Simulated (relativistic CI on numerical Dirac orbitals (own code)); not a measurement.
## One change at a time: No LXXIX

Base calculation: Dirac-Coulomb-Breit CI, KLI orbitals optimised for each configuration, model QED, unscaled Slater integrals.

Configurations in the expansion (outside the closed core [Ne]): 3s2 3p6 3d6, 3s2 3p5 3d7, 3s2 3p4 3d8, 3s 3p6 3d7, 3p6 3d8, 3s 3p5 3d8, 3s2 3p6 3d5 4s, 3s2 3p6 3d5 4p, 3s2 3p4 3d7 4s, 3s2 3p6 3d5 4d, 3s2 3p5 3d6 4s, 3s2 3p6 3d5 4f, 3s2 3p6 3d4 4s2, 3s2 3p6 3d5 5s, 3s 3p6 3d6 4s, 3s2 3p5 3d5 4s2. Levels of other configurations are missing.

The lowest level and the first level of each name with at least 55 % of one term (blank where a level has no safe partner in the second run):

```
            Level  Base (eV)  Shift (eV)
 3s2 3p6 3d6 3F_4       0.00        0.00
 3s2 3p6 3d6 3P_0      45.90       +0.01
 3s2 3p6 3d6 3H_6     318.26       -0.68
 3s2 3p6 3d6 3G_5     319.57       -0.68
 3s2 3p6 3d6 3F_3     359.97       -0.67
 3s2 3p6 3d6 3P_1     360.34       -0.67
 3s2 3p6 3d6 5D_2     626.34       -1.35
 3s2 3p6 3d6 5D_0     630.14       -1.35
 3s2 3p6 3d6 3H_5     638.13       -1.35
 3s2 3p6 3d6 1I_6     641.05       -1.35
 3s2 3p6 3d6 1S_0     739.72       -1.33
3s2 3p5 3d7 3P°_0     827.28       +2.97
3s2 3p5 3d7 3F°_4     851.64       +2.97
3s2 3p5 3d7 5G°_5    1128.19       +2.31
3s2 3p5 3d7 3I°_7    1153.79       +2.31
```

At this charge energies of transitions that change n are usually good to better than 1 %, and those within a shell (Δn = 0) to a few per cent.

(1) One thing was changed in a second run, which moved the levels as shown. Which?
A. QED terms removed
B. configuration mixing switched off
C. Breit term removed
D. one mean potential for all configurations

Results:

(1) A. QED terms removed. QED shifts follow the density of s (and p1/2) electrons at the nucleus, so configurations move by their count of such electrons; where none moves, the smaller shifts of p3/2 electrons and of j = l + 1/2 against j = l − 1/2 set the pattern.

LS names give the leading component of a level, which can be under half, so a name can repeat, a term be missing and a line seem to break the LS rules.

Of two timed runs behind this, the shorter needed 1.6 s of wall time and the longer 2.1 s, on one thread (processor not recorded).
